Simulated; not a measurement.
Relaxations of different proposals for one formula. C2H10Si2, drawn as C[SiH2]C[SiH3]. Multiplicity 1 throughout.

Atoms are numbered as in this geometry, which each start damages in one way:

```xyz
14

C     -1.8206    -0.6035     0.4336
Si    -0.8503     0.3755    -0.8271
C      0.9442    -0.1481    -0.8180
Si     1.7505     0.3375     0.7959
H     -1.4468    -0.3747     1.4523
H     -1.7023    -1.6875     0.2301
H     -2.8933    -0.3293     0.3659
H     -0.9522     1.8111    -0.5257
H     -1.4132     0.1209    -2.1611
H      1.4736     0.3543    -1.6533
H      1.0101    -1.2476    -0.9498
H      1.1033    -0.3717     1.9092
H      1.6225     1.7891     0.9931
H      3.1745    -0.0260     0.7549
```
Charge 0, spin multiplicity 1.

Calculation: PBE0/def2-TZVP, restricted.

```
                                          start  first stationary point  final structure  point group  ΔE (kcal/mol)
-  --------------------------------------------  ----------------------  ---------------  -----------  -------------
A                all coordinates scaled by 1.40                 minimum       same bonds           C1            0.0
B  every atom displaced at random, sigma 0.10 A                 minimum       same bonds           C1            0.0
C             positions of C1 and Si2 exchanged                 minimum   [SiH3]CC[SiH3]           C2           16.5
D                bond Si2-H9 stretched by 0.5 A                 minimum       same bonds           C1            0.0
E             positions of C1 and Si4 exchanged                 minimum   CC[SiH2][SiH3]           C1           10.9
F                all coordinates scaled by 0.85                 minimum       same bonds           C1            0.0
G                 bond C1-H6 stretched by 0.9 A                 minimum       same bonds           C1            0.0
```

ΔE is the electronic energy of the final structure above the lowest one found. Bonds are judged by distance (1.2 times the sum of covalent radii, 1.32 for bridging hydrogen, 1.5 where pieces are held stiffly; atoms across a flat four-ring of two O, N, S or halogen bridges, and doubly bridged s-block atoms, are not joined). These are local relaxations, not a global search.
